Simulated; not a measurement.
Reactions of C3H9NSi (`C=CN[SiH2]C`).

Computed with an electronic-structure code on PBE0-D4/def2-TZVP structures; ΔE is electronic, products minus reactants. CCSD(T)/CBS adds triple-zeta CCSD(T) − MP2 to the extrapolated MP2 energy (def2 sets, frozen cores). This one scheme is used for every species. Double bonds are as drawn, so ΔE can hold a change between cis and trans. Functionals use def2-TZVPP. Elements past krypton have def2 core potentials. For Br, Ge, Se, Sn outer-core shells are correlated without core-valence functions, which leaves a few kJ/mol of doubt a bond. Scalar relativity is left out up to krypton. Each species was taken in one conformer, which may not be the lowest.

```json
{"reaction": "`C=CN[SiH2]C` + `O[SiH2]N[SiH2][AlH2]` → `C=CN[SiH2][AlH2]` + `C[SiH2]N[SiH2]O`", "CCSD/CBS(def2) (eV)": "-0.52", "r2SCAN-D4 (eV)": "-0.73"}
{"reaction": "`C=CN[SiH2]C` + `BN[SiH2]C` → `BN(C)[SiH2]C` + `C=CN[SiH3]`", "CCSD/CBS(def2) (eV)": "0.85", "r2SCAN-D4 (eV)": "0.87"}
{"reaction": "`C=CN[SiH2]C` + `CC(F)Cl` → `C[SiH2]C(F)Cl` + `C=CNC`", "CCSD/CBS(def2) (eV)": "1.29", "r2SCAN-D4 (eV)": "1.24"}
{"reaction": "`C=CN[SiH2]C` + `C=C[SiH2]Br` → `C=C[SiH](Br)C=C` + `C[SiH2]N`", "CCSD/CBS(def2) (eV)": "-0.49", "r2SCAN-D4 (eV)": "-0.37"}
{"reaction": "`C=CN[SiH2]C` + `C[Se][SiH2]O` → `CO[SiH2][Se]C` + `C=CN[SiH3]`", "CCSD/CBS(def2) (eV)": "1.01", "r2SCAN-D4 (eV)": "1.02"}
{"reaction": "`C=CN[SiH2]C` + `C[SiH](Cl)[GeH3]` → `C[SiH2][SiH](C)Cl` + `C=C[NH][GeH3]`", "CCSD/CBS(def2) (eV)": "0.71", "r2SCAN-D4 (eV)": "0.70"}
{"reaction": "`C=CN[SiH2]C` + `S[SiH2][SnH3]` → `C[SiH2][SnH3]` + `C=CN[SiH2]S`", "CCSD/CBS(def2) (eV)": "-0.07", "r2SCAN-D4 (eV)": "-0.08"}
{"reaction": "`C=CN[SiH2]C` → `C/C(N)=C\\[SiH3]`", "CCSD/CBS(def2) (eV)": "0.77", "r2SCAN-D4 (eV)": "0.69"}
{"reaction": "`C=CN[SiH2]C` + `O=C[Se][GeH3]` → `C[SiH2][Se]C=O` + `C=C[NH][GeH3]`", "CCSD/CBS(def2) (eV)": "0.55", "r2SCAN-D4 (eV)": "0.55"}
{"reaction": "`C=CN[SiH2]C` → `C/N=C(\\C)[SiH3]`", "CCSD/CBS(def2) (eV)": "1.34", "r2SCAN-D4 (eV)": "1.33"}
```

Task: Give the CCSD(T)/CBS values in the same order. (An estimate is asked.)

Result: The calculation gave: -0.59, 0.83, 1.27, -0.49, 1.01, 0.70, -0.08, 0.74, 0.54, 1.30 eV.

Largest T1 diagnostic: 0.016, for `C=CN[SiH2][AlH2]`.

Wall-clock times of runs on species here (8 to 15 atoms): PBE0-D4/def2-TZVPP single point (25 runs), 1.5 to 7 s each on 2 to 4 threads, plus one NVIDIA H100 GPU for 5 of the runs; r2SCAN-D4/def2-TZVPP single point (25 runs), 2 to 8 s each on 2 to 4 threads, plus one NVIDIA H100 GPU for 5 of the runs; CCSD(T)/def2-TZVPP single point (25 runs), 3.6 s to 13 min each on 2 to 4 threads, plus one NVIDIA H100 GPU for 7 of the runs; PBE0-D4/def2-TZVP vibrational analysis (14 runs), 85 s to 4.8 min each on 2 to 4 threads, plus one NVIDIA H100 GPU for 2 of the runs. They ran on various AMD EPYC, Arm Neoverse and Intel Xeon processors (where recorded). Some hosts and some GPUs were shared with other jobs. The program was a development build.
